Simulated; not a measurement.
Reactions of C2H5F2In, SMILES `C[CH](F)[InH][F]`.

Computed with an electronic-structure code on PBE0-D4/def2-TZVP structures; ΔE is electronic, products minus reactants. CCSD(T)/CBS adds triple-zeta CCSD(T) − MP2 to the extrapolated MP2 energy (def2 sets, frozen cores). This one scheme is used for every species, atoms too. For atomizations the MP2-based limit and the directly extrapolated one differ by several kJ/mol either way, and by 10 to 25 for some Ge, Se and Sn compounds, so smaller differences from it don't rank the levels. Functionals use def2-TZVPP. No spin–orbit coupling; open shells (•) take unrestricted orbitals. Spin–orbit coupling would lower the free atoms: a little for C, F; strongly for In. def2 core potentials past Kr. Bonds to Ga, Ge, In, Se are less sure, by a few kJ/mol each and by 10 to 20 or more in all where they break to atoms, as the def2 sets lack core-valence functions. Scalar relativity is left out up to krypton. Each species was taken in one conformer, which may not be the lowest.

```
                                                                       reaction  PBE-D4 (eV)  ωB97X-V (eV)
             `C[CH](F)[InH][F]` + `N=C(N)Cl` → `C/N=C(/N)Cl` + `F[CH2][InH][F]`         0.35          0.38
               `C[CH](F)[InH][F]` + `C#CCCCl` → `C[CH](F)[InH2]` + `C#CC(F)CCl`         1.83          1.79
                         `C[CH](F)[InH][F]` + `CNC` → `C[N](C)[InH][F]` + `CCF`        -0.44         -0.51
                               `C[CH](F)[InH][F]` + H₂ → `F[CH2][InH][F]` + CH₄        -0.54         -0.59
                           `C[CH](F)[InH][F]` + GeH₄ → `[F][InH][GeH3]` + `CCF`        -0.95         -0.95
                                  `C[CH](F)[InH][F]` → 2 C• + 2 F• + 5 H• + In•        36.27         35.64
`C[CH](F)[InH][F]` + `[NH2][GaH][SeH]` → `[F][InH][SeH]` + `C[CH](F)[GaH][NH2]`        -0.10         -0.13
             `C[CH](F)[InH][F]` + `C[CH2][GeH3]` → `[F][InH][GeH3]` + `CCC(C)F`        -0.93         -0.98
                            `C[CH](F)[InH][F]` + `SS` → `CC(F)SS` + `[F][InH2]`        -0.16         -0.19
                               `C[CH](F)[InH][F]` + H–F → `[F][InH][F]` + `CCF`        -0.93         -1.09
```

Give the CCSD(T)/CBS values in the same order. (Best estimate.)

Computed: 0.40, 1.91, -0.59, -0.56, -0.97, 35.60, -0.15, -0.95, -0.11, -0.97 eV.

Largest T1 diagnostic: 0.017, for `[F][InH][F]`.

Wall times of runs on species here (2 to 14 atoms): PBE-D4/def2-TZVPP single point (24 runs), 0.1 to 4 s each on 2 to 4 threads; PBE0-D4/def2-TZVPP single point (24 runs), 0.05 to 6.5 s each on 2 to 4 threads; wB97X-V/def2-TZVPP single point (24 runs), 0.15 to 16 s each on 2 to 4 threads; PBE0-D4/def2-TZVP relaxation (24 runs), 0.15 s to 1.7 min each on 2 to 4 threads; CCSD(T)/def2-TZVPP single point (24 runs), 0.1 s to 12 min each on 2 to 4 threads, plus one NVIDIA H100 GPU for 2 of the runs; PBE0-D4/def2-TZVP vibrational analysis (21 runs), 0.15 s to 3.6 min each on 2 to 4 threads. They ran on various AMD EPYC, Arm Neoverse and Intel Xeon processors (where recorded). Some hosts and some GPUs were shared, so the times are rough. The program was a development build.
